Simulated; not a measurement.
Results of a calculation; reference values are marked as such.
U V, 88 electrons, occupied as [Hg] 5f2 6p4 6d2 (not the ground configuration). Level of theory: Dirac Kohn-Sham, PBE, spin-unpolarised, spherical densities, finite nucleus; open shells fill j = l - 1/2 first; Fermi nuclear charge, rms radius 5.8571 fm (a radial shooting solver on a logarithmic mesh with Libxc functionals).

Normalised radial functions P(r) = r R(r) (large component), r in bohr:

| r | 5d3/2 | 6d3/2 | 6d5/2 |
|---|---|---|---|
| 0.0005463 | 0.0000 | 0.0000 | 0.0000 |
| 0.000636 | 0.0000 | 0.0000 | 0.0000 |
| 0.0007404 | 0.0000 | 0.0000 | 0.0000 |
| 0.0008619 | 0.0001 | 0.0000 | 0.0000 |
| 0.0009954 | 0.0001 | 0.0000 | 0.0000 |
| 0.001159 | 0.0001 | 0.0000 | 0.0000 |
| 0.001349 | 0.0001 | 0.0001 | 0.0000 |
| 0.001571 | 0.0002 | 0.0001 | 0.0000 |
| 0.001828 | 0.0003 | 0.0001 | 0.0000 |
| 0.002129 | 0.0004 | 0.0001 | 0.0000 |
| 0.002478 | 0.0005 | 0.0002 | 0.0001 |
| 0.002885 | 0.0007 | 0.0003 | 0.0001 |
| 0.003332 | 0.0010 | 0.0004 | 0.0002 |
| 0.003878 | 0.0015 | 0.0005 | 0.0003 |
| 0.004515 | 0.0021 | 0.0008 | 0.0004 |
| 0.005256 | 0.0030 | 0.0011 | 0.0006 |
| 0.006119 | 0.0042 | 0.0016 | 0.0009 |
| 0.007124 | 0.0061 | 0.0023 | 0.0014 |
| 0.008293 | 0.0087 | 0.0032 | 0.0021 |
| 0.009655 | 0.0125 | 0.0046 | 0.0031 |
| 0.01115 | 0.0174 | 0.0065 | 0.0046 |
| 0.01298 | 0.0248 | 0.0092 | 0.0067 |
| 0.01511 | 0.0351 | 0.0130 | 0.0099 |
| 0.01759 | 0.0492 | 0.0183 | 0.0143 |
| 0.02048 | 0.0685 | 0.0254 | 0.0205 |
| 0.02384 | 0.0942 | 0.0350 | 0.0289 |
| 0.02776 | 0.1277 | 0.0474 | 0.0401 |
| 0.03231 | 0.1700 | 0.0632 | 0.0546 |
| 0.03732 | 0.2188 | 0.0812 | 0.0716 |
| 0.04344 | 0.2784 | 0.1033 | 0.0929 |
| 0.05057 | 0.3435 | 0.1274 | 0.1167 |
| 0.05888 | 0.4077 | 0.1510 | 0.1411 |
| 0.06854 | 0.4612 | 0.1706 | 0.1627 |
| 0.07979 | 0.4901 | 0.1808 | 0.1765 |
| 0.09289 | 0.4778 | 0.1756 | 0.1763 |
| 0.1081 | 0.4082 | 0.1489 | 0.1558 |
| 0.1249 | 0.2799 | 0.1003 | 0.1134 |
| 0.1454 | 0.0803 | 0.0253 | 0.0441 |
| 0.1693 | -0.1655 | -0.0663 | -0.0443 |
| 0.197 | -0.4166 | -0.1584 | -0.1375 |
| 0.2294 | -0.6153 | -0.2289 | -0.2141 |
| 0.267 | -0.7000 | -0.2540 | -0.2501 |
| 0.3109 | -0.6241 | -0.2164 | -0.2263 |
| 0.3619 | -0.3768 | -0.1134 | -0.1368 |
| 0.418 | -0.0148 | 0.0295 | -0.0026 |
| 0.4866 | 0.4303 | 0.1953 | 0.1615 |
| 0.5665 | 0.8453 | 0.3319 | 0.3058 |
| 0.6595 | 1.1398 | 0.3957 | 0.3859 |
| 0.7677 | 1.2575 | 0.3576 | 0.3693 |
| 0.8938 | 1.1948 | 0.2149 | 0.2481 |
| 1.04 | 0.9977 | -0.0077 | 0.0415 |
| 1.211 | 0.7377 | -0.2658 | -0.2099 |
| 1.399 | 0.4957 | -0.4964 | -0.4440 |
| 1.629 | 0.2880 | -0.6803 | -0.6409 |
| 1.896 | 0.1457 | -0.7719 | -0.7514 |
| 2.207 | 0.0632 | -0.7617 | -0.7609 |
| 2.569 | 0.0231 | -0.6646 | -0.6796 |
| 2.991 | 0.0069 | -0.5145 | -0.5383 |
| 3.482 | 0.0016 | -0.3518 | -0.3766 |
| 4.054 | 0.0003 | -0.2095 | -0.2298 |
| 4.682 | 0.0000 | -0.1105 | -0.1242 |
| 5.45 | 0.0000 | -0.0470 | -0.0543 |
| 6.345 | 0.0000 | -0.0162 | -0.0192 |
| 7.387 | 0.0000 | -0.0044 | -0.0054 |

5d3/2: eigenvalue -145.57 eV, 2 radial nodes at r = 0.153, 0.420 bohr, <r> = 0.864 bohr, 90 % of the charge inside 1.26 bohr. 6d3/2: eigenvalue -35.167 eV, 3 radial nodes at r = 0.152, 0.407, 1.04 bohr, <r> = 2.26 bohr, 90 % of the charge inside 3.25 bohr. 6d5/2 (empty): eigenvalue -34.050 eV, 3 radial nodes at r = 0.157, 0.419, 1.07 bohr, <r> = 2.32 bohr, 90 % of the charge inside 3.35 bohr.

The calculation behind this needed 0.23 s of wall time on one thread (processor not recorded).
